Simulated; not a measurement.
Reaction (formal exchange of groups at a C–C bond): `C/C(F)=C(/C)F` + `[NH2][GeH2][F]` → `[CH3][GeH]([NH2])[F]` + `C/C(F)=C\F`

Gas-phase electronic energies from the program, PBE0-D4/def2-TZVP geometries. CCSD(T)/CBS is the MP2 limit (def2-TZVPP, def2-QZVPP) plus CCSD(T) − MP2 in def2-TZVPP, frozen cores. Double bonds are as drawn, so ΔE can hold a change between cis and trans. DFT in def2-TZVPP. HSE06 is defined as in plane-wave codes. For Ge outer-core shells are correlated without core-valence functions, which leaves a few kJ/mol of doubt a bond. Scalar relativity is left out up to krypton. Each species was taken in one conformer, which may not be the lowest.

| level | ΔE (kJ/mol) | difference from CCSD(T)/CBS |
| --- | --- | --- |
| ωB97M-V | -16.3 | 3.3 |
| PBE | -14.3 | 5.3 |
| PBE0 | -14.5 | 5.1 |
| r2SCAN0 | -15.1 | 4.5 |
| HSE06 | -14.5 | 5.1 |
| HF/def2-SVP | -6.9 | 12.7 |
| MP2/def2-SVP | -4.9 | 14.7 |
| CCSD(T)/def2-SVP | -3.3 | 16.3 |
| MP2/def2-QZVPP | -20.2 | -0.6 |
| HF/CBS(def2) | -14.2 | 5.4 |
| CCSD(T)/CBS | -19.6 | 0 |

Largest T1 diagnostic among the species: 0.012.

Leaving LDA and LC-ωPBE aside and taking each functional with its dispersion term where it has one, the values, not all of them listed here, spread over 7.3 kJ/mol, from B2PLYP to B97M-V. LDA lies +8.8 kJ/mol from PBE without D4. At CCSD(T), def2-SVP lies +16.3 kJ/mol from the extrapolated value and def2-TZVPP +0.1 kJ/mol. In def2-TZVPP, CCSD(T) changes the Hartree–Fock value by −4.5 kJ/mol (the triples alone add +0.1 kJ/mol) and MP2 changes it by −5.3 kJ/mol.

CCSD(T)/CBS has its own doubt, a few kJ/mol and more with outer-core shells, so smaller differences from it don't rank the levels.

Wall times of runs on species here (7 to 12 atoms): PBE0-D4/def2-TZVPP single point (4 runs), 2.4 to 3 s each on 2 to 4 threads; B97M-V/def2-TZVPP single point (4 runs), 5.5 to 10 s each on 2 to 4 threads; PBE0-D4/def2-TZVP relaxation (4 runs), 16 to 24 s each on 2 to 4 threads; CCSD(T)/def2-TZVPP single point (4 runs), 4.3 s to 5.6 min each on 2 to 4 threads, plus one NVIDIA H100 GPU for one of the runs. They ran on AMD EPYC 7R13 or Arm Neoverse V1 (where recorded). Some hosts and some GPUs were shared, so the times are rough. The program was a development build.
